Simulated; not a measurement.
Reactions of `CC(C)(C)[NH][Sn]([Cl])([Cl])[Cl]`.

Program: an electronic-structure code. Geometries: PBE0-D4/def2-TZVP. ΔE: electronic, gas phase. CBS: MP2 limit from def2 TZ/QZ plus the TZ coupled-cluster correction, frozen cores. This one scheme is used for every species. Functionals use def2-TZVPP. B3LYP here is the variant with VWN-RPA as its local correlation; programs differ in this. Triplets are unrestricted, without spin–orbit coupling. def2 core potentials past Kr. For I, In, Se, Sn outer-core shells are correlated without core-valence functions, which leaves a few kJ/mol of doubt a bond. Scalar relativity is left out up to krypton. Each species was taken in one conformer, which may not be the lowest.

```tsv
reaction	MP2/CBS(def2) (kJ/mol)	r2SCAN-D4 (kJ/mol)	ωB97M-V (kJ/mol)	B3LYP-D4 (kJ/mol)
`CC(C)(C)[NH][Sn]([Cl])([Cl])[Cl]` + HCl → `[Cl][Sn]([Cl])([Cl])[Cl]` + `CC(C)(C)N`	-54	-66	-64	-64
`CC(C)(C)[NH][Sn]([Cl])([Cl])[Cl]` + `N[SiH](N)F` → `CN[SiH](N)F` + `CC(C)[NH][Sn]([Cl])([Cl])[Cl]`	62	52	53	46
`CC(C)(C)[NH][Sn]([Cl])([Cl])[Cl]` → `[CH2]` (triplet) + `CC(C)[NH][Sn]([Cl])([Cl])[Cl]`	466	424	451	437
`CC(C)(C)[NH][Sn]([Cl])([Cl])[Cl]` + `C[Se][SiH2]O` → `CO[SiH2][Se]C` + `CC(C)[NH][Sn]([Cl])([Cl])[Cl]`	73	60	61	52
`CC(C)(C)[NH][Sn]([Cl])([Cl])[Cl]` + `BN[SiH3]` → `BN(C)[SiH3]` + `CC(C)[NH][Sn]([Cl])([Cl])[Cl]`	52	45	46	40
`CC(C)(C)[NH][Sn]([Cl])([Cl])[Cl]` + H₂ → `CC(C)[NH][Sn]([Cl])([Cl])[Cl]` + CH₄	-47	-58	-56	-61
`CC(C)(C)[NH][Sn]([Cl])([Cl])[Cl]` + `[NH2][InH2]` → `CC(C)(C)[NH][InH2]` + `[NH2][Sn]([Cl])([Cl])[Cl]`	11	8	11	9
`CC(C)(C)[NH][Sn]([Cl])([Cl])[Cl]` + HI → `[Cl][Sn]([Cl])([Cl])[I]` + `CC(C)(C)N`	-94	-91	-88	-92
`CC(C)(C)[NH][Sn]([Cl])([Cl])[Cl]` + `O=COCO` → `COCOC=O` + `CC(C)[NH][Sn]([Cl])([Cl])[Cl]`	78	64	67	59
`CC(C)(C)[NH][Sn]([Cl])([Cl])[Cl]` + H₂S → `CC(C)(C)S` + `[NH2][Sn]([Cl])([Cl])[Cl]`	-8	-9	-7	-6
```

(1) Give the CCSD(T)/CBS values in the same order. (An estimate is asked.)

Largest T1 diagnostic: 0.016, for `[NH2][InH2]`.

## Answers

(1) The program gave: -57, 56, 451, 66, 48, -52, 9, -88, 71, -5 kJ/mol.

Wall-clock times of runs on species here (2 to 19 atoms): PBE0-D4/def2-TZVPP single point (23 runs), 0.05 to 10 s each on 2 to 6 threads, plus one NVIDIA H100 GPU for 4 of the runs; PBE0-D4/def2-TZVP vibrational analysis (18 runs), 0.15 s to 8.9 min each on 2 to 4 threads, plus one NVIDIA H100 GPU for one of the runs. They ran on various AMD EPYC, Arm Neoverse and Intel Xeon processors (where recorded). Some hosts and some GPUs were shared, and the program was a development build.
